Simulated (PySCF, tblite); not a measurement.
Isomers of C3H12N2OSi. Method: GFN2-xTB as coded in tblite; computed harmonic values from a numerical Hessian at the method's own geometry, unscaled. This tight-binding method is rough: wavenumbers can miss measured ones by several per cent, in bad cases by 10 to 20. Modes of hydrogen on silicon can be 10 to 20 % off. One conformer each.

Electronic energies: PBE0/pcSseg-1 single points on the GFN2-xTB geometries (PySCF, gas phase).

```csv
SMILES,"electronic energy, lowest = 0 (kcal/mol)"
CCCO[SiH](N)N,9.0
CCN[Si@@H](N)OC,15.6
CC[Si](N)(N)OC,0.0
CO[Si@H](N)N(C)C,26.5
```

How do GFN2-xTB zero-point energies change the relative energies?

```
          SMILES  ZPE (kcal/mol)  of it from modes above 1550 cm⁻¹  electronic (kcal/mol)  with ZPE, lowest = 0 (kcal/mol)  lowest mode (cm⁻¹)  rings
  CC[Si](N)(N)OC            99.3                              54.2                    0.0                              0.0                  43      0
   CCCO[SiH](N)N            98.5                              53.0                    9.0                              8.2                   9      0
 CCN[Si@@H](N)OC            98.7                              52.2                   15.6                             15.1                  44      0
CO[Si@H](N)N(C)C            98.0                              51.1                   26.5                             25.2                  43      0
```

The zero-point energies span 1.3 kcal/mol, from `CO[Si@H](N)N(C)C` to `CC[Si](N)(N)OC`. The order is unchanged.

And how do the electronic energies of GFN2-xTB itself compare?

`CC[Si](N)(N)OC` 12.2; `CCCO[SiH](N)N` 0.0; `CCN[Si@@H](N)OC` 0.1; `CO[Si@H](N)N(C)C` 0.9 kcal/mol, lowest = 0. Against the energies above, taken from the same isomer `CC[Si](N)(N)OC`, the largest difference is 37.8 kcal/mol.

What do entropy and thermal enthalpy add at 298.15 K and 1 bar (rigid rotor, harmonic oscillator, one conformer each)?

```csv
SMILES,point group,symmetry number,S (cal/(mol K)),H − H(0) (kcal/mol),ZPE + H − H(0) − TS (kcal/mol)
CC[Si](N)(N)OC,C1,1,105.6,8.00,75.8
CCN[Si@@H](N)OC,C1,1,103.6,7.58,75.4
CO[Si@H](N)N(C)C,C1,1,104.0,7.75,74.7
```

Not tabulated: `CCCO[SiH](N)N` (lowest mode only 9 cm⁻¹).

Wall times with 19 atoms in the input: PBE0/pcSseg-1 NMR shielding in PySCF (4 runs), 30 to 48 s each. They ran on one thread of various Arm Neoverse and Intel Xeon processors. The times give a sense of scale. The hosts were shared, so the times are rough.
